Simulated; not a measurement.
Species: neutral samarium. Configuration: [Xe] 4f6 6s2.

All-electron calculation, Dirac Kohn-Sham, PBEsol, spin-unpolarised, spherical densities, finite nucleus; open shells fill j = l - 1/2 first; Fermi nuclear charge, rms radius 5.0819 fm. Program: a radial shooting solver on a logarithmic mesh with Libxc functionals.

Energy parts (hartree):
total: -10430.2036
kinetic: 11307.1180
electron-nucleus: -25560.3578
Hartree: 4055.6932
exchange-correlation: -232.6569

Orbitals (lengths in bohr, moments of r in powers of bohr; <r^-3> diverges for s and p1/2; r(max) is where P^2 peaks; r(90%) holds 90 % of the orbital's charge):
orbital	occ.	eigenvalue (hartree)	<r^-3>	<r>	r(max)	r(90%)
1s1/2	2	-1712.729	-	0.02275	0.01449	0.0411
2s1/2	2	-279.7481	-	0.09652	0.08234	0.150
2p1/2	2	-265.2099	-	0.08075	0.06237	0.133
2p3/2	4	-243.0704	8884	0.08737	0.06801	0.142
3s1/2	2	-61.26804	-	0.2547	0.2340	0.374
3p1/2	2	-55.00429	-	0.2443	0.2210	0.367
3p3/2	4	-50.52233	1854	0.2570	0.2330	0.385
3d3/2	4	-39.64206	309.4	0.2287	0.1857	0.357
3d5/2	6	-38.66821	277.2	0.2326	0.1891	0.363
4s1/2	2	-12.15690	-	0.5794	0.5399	0.833
4p1/2	2	-9.75559	-	0.5935	0.5456	0.864
4p3/2	4	-8.77006	408.5	0.6225	0.5714	0.906
4d3/2	4	-4.81620	57.26	0.6652	0.5830	1.00
4d5/2	6	-4.64024	50.64	0.6756	0.5914	1.02
5s1/2	2	-1.58541	-	1.411	1.261	2.04
5p1/2	2	-0.94319	-	1.596	1.382	2.35
5p3/2	4	-0.81325	52.98	1.694	1.459	2.50
6s1/2	2	-0.13213	-	4.305	3.673	6.35
4f5/2	6	-0.09565	6.231	1.014	0.6116	1.79
4f7/2	0	-0.07593	5.984	1.038	0.6169	1.84

The highest occupied level is 4f5/2 at -2.603 eV. The electron density at the nucleus is 5.324e+05 e/bohr^3.

Run time: the calculation behind this took 0.14 s (wall time) on one thread (processor not recorded).
